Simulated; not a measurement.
Values are calculated unless marked as measured or tabulated.
The nuclear charge of the plutonium ion Pu2+ is varied continuously with 92 electrons held in [Rn] 5f6. Level of theory: Dirac Kohn-Sham, PBEsol, spin-unpolarised, spherical densities, finite nucleus; open shells fill j = l - 1/2 first; Fermi nuclear charge, rms radius 5.8948 fm (a radial shooting solver on a logarithmic mesh with Libxc functionals). By the Hellmann-Feynman theorem dE/dZ = E(electron-nucleus)/Z, the electronic potential at the nucleus (averaged over a nucleus of fixed radius).

Z	E (hartree)	E(electron-nucleus)/Z (hartree)	HOMO	e(HOMO) (eV)	<r> HOMO (bohr)
93	-28852.0314	-802.186	5f5/2	-4.164	1.648
93.1	-28932.3272	-803.730	5f5/2	-5.055	1.606
93.2	-29012.7775	-805.275	5f5/2	-6.011	1.569
93.3	-29093.3823	-806.821	5f5/2	-7.023	1.536
93.4	-29174.1417	-808.367	5f5/2	-8.086	1.507
93.5	-29255.0557	-809.915	5f5/2	-9.195	1.481
93.6	-29336.1247	-811.464	5f5/2	-10.345	1.456
93.7	-29417.3486	-813.014	5f5/2	-11.533	1.434
93.8	-29498.7276	-814.567	5f5/2	-12.758	1.413
93.9	-29580.2620	-816.121	5f5/2	-14.017	1.394
94	-29661.9518	-817.676	5f5/2	-15.307	1.375
94.1	-29743.7973	-819.234	5f5/2	-16.628	1.358
94.2	-29825.7987	-820.794	5f5/2	-17.978	1.342
94.3	-29907.9561	-822.355	5f5/2	-19.356	1.326
94.4	-29990.2698	-823.919	5f5/2	-20.760	1.312
94.5	-30072.7399	-825.485	5f5/2	-22.191	1.298
94.6	-30155.3668	-827.053	5f5/2	-23.646	1.284
94.7	-30238.1505	-828.623	5f5/2	-25.126	1.272
94.8	-30321.0914	-830.195	5f5/2	-26.630	1.259
94.9	-30404.1897	-831.770	5f5/2	-28.156	1.247
95	-30487.4455	-833.347	5f5/2	-29.706	1.236

The central difference of E at Z = 94 is -817.677 hartree, to compare with the third column; the second derivative is -15.6 hartree.

Run times: 21 timed runs behind this took 0.2 to 0.26 s of wall time each (median 0.21 s), on one thread (processor not recorded).
